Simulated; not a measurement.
`[OH][AlH][SiH2]P`. The species carries charge 0 and has multiplicity 1.

```csv
atom,x (Å),y (Å),z (Å)
O1,0.143,-0.819,2.394
Al2,0.665,-1.031,0.792
Si3,0.619,0.963,-0.606
P4,-1.375,1.117,-1.693
H5,0.049,-1.538,3.017
H6,1.019,-2.493,0.276
H7,0.776,2.240,0.145
H8,1.653,0.946,-1.681
H9,-2.161,0.857,-0.537
H10,-1.389,-0.243,-2.108
```

Question: What are the harmonic wavenumbers in cm⁻¹ at PBE0-D4/def2-TZVP (finite differences of forces, unscaled)? (An estimate is asked.)

Answer: Computed: 21, 75, 118, 154, 344, 362, 390, 452, 472, 543, 594, 607, 696, 772, 802, 859, 916, 1090, 1900, 2193, 2208, 2393, 2405, 3950.

Question: Is this a minimum?

Answer: Yes, all 24 modes are real.

Question: Give the ideal-gas thermochemistry at 298.15 K and 1 bar (rigid rotor, harmonic oscillator; point group C1, symmetry number 1).

Answer: Zero-point energy 145.4 kJ/mol; H(298) − E = 169.8 kJ/mol; entropy 382.7 J/(mol·K), of which translation 167.3, rotation 116.5, vibration 99.0; G(298) − E = 55.7 kJ/mol. Modes under 100 cm⁻¹ are hindered rotations or soft bends, so the harmonic entropy is rough.

Question: And at 400, 500, 600, 800 and 1000 K?

Answer: 
```
T (K)  H − E (kJ/mol)  S (J/mol/K)  G − E (kJ/mol)
  400           183.5        422.2            14.6
  500           198.6        455.8           -29.3
  600           214.8        485.4           -76.4
  800           250.0        535.9          -178.7
 1000           287.8        578.0          -290.2
```

Question: Rotational constants (cm⁻¹)?

Answer: 0.2058, 0.04491, 0.04153.

Wall-clock times of runs on this molecule (10 atoms): PBE0-D4/def2-TZVP relaxation, 2.6 min; PBE0-D4/def2-TZVP vibrational analysis, 3.2 min. They ran on 2 threads of Arm Neoverse V1. The hosts were shared with other jobs. The program was a development build.
